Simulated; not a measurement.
```yaml
crystal:
  periodic: [false, false, false]
  atoms:
    - {symbol: Au, position_ang: [0.038474, 0.687859, -0.447273]}
    - {symbol: C, position_ang: [1.985907, -0.102379, -1.013264]}
    - {symbol: H, position_ang: [1.945255, -1.182799, -0.787872]}
    - {symbol: H, position_ang: [2.723064, 0.433797, -0.386840]}
    - {symbol: H, position_ang: [2.112723, 0.111167, -2.090443]}
    - {symbol: C, position_ang: [-0.098053, 2.085896, 1.212533]}
    - {symbol: H, position_ang: [-1.157571, 2.105034, 1.529391]}
    - {symbol: H, position_ang: [0.241611, 3.064076, 0.825305]}
    - {symbol: H, position_ang: [0.567010, 1.688414, 2.001840]}
    - {symbol: C, position_ang: [-1.734437, 0.115595, -1.567729]}
    - {symbol: H, position_ang: [-1.601699, 0.519419, -2.588342]}
    - {symbol: H, position_ang: [-2.600222, 0.567670, -1.048312]}
    - {symbol: H, position_ang: [-1.759110, -0.989466, -1.547218]}
    - {symbol: P, position_ang: [-0.572147, -1.816019, 1.472097]}
    - {symbol: F, position_ang: [-0.799433, -3.111199, 2.424440]}
    - {symbol: F, position_ang: [0.968146, -1.532882, 1.905421]}
    - {symbol: F, position_ang: [-0.259508, -2.644171, 0.106255]}
basis:
  gaussian: {orbitals: def2-TZVP, initial_orbitals: start.molden}
magnetization: {spin_polarized: true, initial_magnetization: 2}
hamiltonian: {xc: {name: wB97M-V}}
scf: {omitted_lower_state_checks: [starts]}
output: {orbitals: {seedname: orbitals}}
```

The file start.molden holds the orbitals of an earlier run on this structure, at another level or in another basis.

```sh
$ dft run in.yaml --threads 4 --pin off --events-out ev --progress --plain --max-ram 4787MiB
```

(1) Does this run fit into the memory that it is given?

## Answers

(1) No. It has 317 basis functions, and the program plans for 5.49 GiB where 4.67 GiB are given.

Time and hardware: the wB97M-V/def2-TZVP single point behind this (17 atoms in its input) lasted 7 s of wall time on 4 threads of Arm Neoverse N1. The host was shared with other jobs. The program was a development build.
